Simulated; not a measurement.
Reactions of CH$_{5}$BO, SMILES `CBO`.

Isolated molecules relaxed with PBE0-D4/def2-TZVP; ΔE leaves out vibrations. CCSD(T)/CBS adds triple-zeta CCSD(T) − MP2 to the extrapolated MP2 energy (def2 sets, frozen cores). This one scheme is used for every species. DFT in def2-TZVPP. One conformer a species, not always the lowest.

| reaction | PBE0-D4 (kcal/mol) | ωB97X-V (kcal/mol) | MP2/CBS(def2) (kcal/mol) |
| --- | --- | --- | --- |
| `CBO` + NH₃ → `CBN` + H₂O | 0.9 | 1.9 | 0.7 |
| `CBO` + `NC[SiH3]` → `CBNC[SiH3]` + H₂O | -1.4 | 0.1 | -2.2 |
| `CBO` + `C[SiH2]O` → `C[SiH](O)BO` + CH₄ | 7.5 | 8.2 | 9.5 |
| `CBO` + H–F → `OBF` + CH₄ | -35.0 | -36.4 | -34.7 |

Give the CCSD(T)/CBS values in the same order. (Best estimate.)

The calculation gave: 1.0, -1.7, 8.4, -35.0 kcal/mol.

Largest T1 diagnostic: 0.013, for `OBF`.

Wall-clock times of runs on species here: PBE0-D4/def2-TZVP vibrational analysis (10 runs), 0.8 s to 2.6 min each. They ran on 2 to 4 threads of AMD EPYC 7R13 or Arm Neoverse V2 (where recorded). Some shared hosts; development build.
